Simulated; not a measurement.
Program: an electronic-structure code. Geometries: PBE0-D4/def2-TZVP. ΔE: electronic, gas phase. CCSD(T)/CBS adds triple-zeta CCSD(T) − MP2 to the extrapolated MP2 energy (def2 sets, frozen cores). Functionals use def2-TZVPP. Each species was taken in one conformer, which may not be the lowest.

Reaction (redistribution): `CN[SiH](N)N` + `[SiH3]O[SiH](S)Cl` → `N[SiH](N)O[SiH3]` + `CN[SiH](S)Cl`

| level | ΔE (kJ/mol) |
| --- | --- |
| PBE | -16.6 |
| MP2/def2-TZVPP | -16.9 |

Problem. What does CCSD(T)/CBS give? (Best estimate.)

Solution. The calculation gave: -17.2 kJ/mol. The listed levels differ from it by 0.6, 0.3 kJ/mol.

Largest T1 diagnostic among the species: 0.011.

CCSD(T)/CBS has its own doubt, a few kJ/mol and more with outer-core shells, so smaller differences from it don't rank the levels.

Wall times of runs on species here: CCSD(T)/def2-TZVPP single point (4 runs), 3.2 s to 4.9 min each. They ran on 2 to 4 threads of AMD EPYC 7R13 or Arm Neoverse V1, plus one NVIDIA H100 GPU for one of the runs. Shared hosts and GPUs; development build.
